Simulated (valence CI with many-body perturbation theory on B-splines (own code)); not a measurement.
Basis-set convergence for Bh³⁴⁺

Calculated by configuration interaction combined with many-body perturbation theory (CI+MBPT): five valence electrons over a frozen Dirac-Fock core [Xe] 4f14, radial functions for each j: 7 s, 7 p, 8 d, 6 f, 4 g, 1 h, with the one-electron correlation potential Σ1, the two-electron term Σ2, the three-electron term Σ3, Breit, model QED; selected CI, second order for the rest, scaled by the run's own slope (own B-spline code, finite nucleus).

The last digits are not significant, and no measured levels were compared; by estimate large intervals hold to a few tenths of a per cent, small ones and those within an open d or f shell to about a per cent. Among the levels kept, up to 270 cm⁻¹ of a level comes from second order outside the variational space, and about a tenth of that is noise between levels of different J, which matters for small intervals. Only levels of the ground parity were solved; by the run's estimate the other parity begins above the list, which can be wrong where configurations are misplaced.

The reference run has the lowest level (5d3/2^4 5d5/2) J=5/2 and an ionisation energy of 1127.39 eV. Its largest variational space holds 19992 state functions.

Levels are named by their leading jj configuration (3d3/2^4 stands for four electrons in 3d with j = 3/2), which in mixed levels can hold well under half, so a name can repeat and another be missing. Letters in brackets count levels of one name in rising energy.

Changed runs:
A. basis 6 s, 6 p, 5 d, 5 f, 1 g
B. basis 5 s, 5 p, 4 d, 4 f

Excitation energies of the reference run in cm⁻¹, and shifts in cm⁻¹:

| Level | Reference | A | B |
| --- | --- | --- | --- |
| (5d3/2^3 5d5/2^2) J=5/2 [a] | 203778 | -307 | -779 |
| (5d3/2^3 5d5/2^2) J=7/2 [a] | 231411 | -194 | +217 |
| (5d3/2^3 5d5/2^2) J=3/2 [a] | 235079 | -117 | +188 |
| (5d3/2^3 5d5/2^2) J=11/2 | 238467 | -70 | +286 |
| (5d3/2^3 5d5/2^2) J=9/2 | 248850 | -141 | +724 |
| (5d3/2^3 5d5/2^2) J=5/2 [b] | 256902 | -95 | +1113 |
| (5d3/2^3 5d5/2^2) J=1/2 | 265853 | +16 | +1312 |
| (5d3/2^3 5d5/2^2) J=7/2 [b] | 266745 | -56 | +1277 |
| (5d3/2^3 5d5/2^2) J=3/2 [b] | 308659 | +136 | +1935 |
| (5d3/2^2 5d5/2^3) J=5/2 [a] | 432507 | -403 | -794 |
| (5d3/2^2 5d5/2^3) J=7/2 [a] | 454181 | -359 | +15 |
| (5d3/2^2 5d5/2^3) J=11/2 | 458798 | -225 | +58 |
| Ionisation energy (eV) | 1127.39 | -0.08 | -0.24 |

Timing: 3 timed runs behind this took 67 s to 3.1 min of wall time each, on one thread of Arm Neoverse V1. The hosts were shared with other jobs.
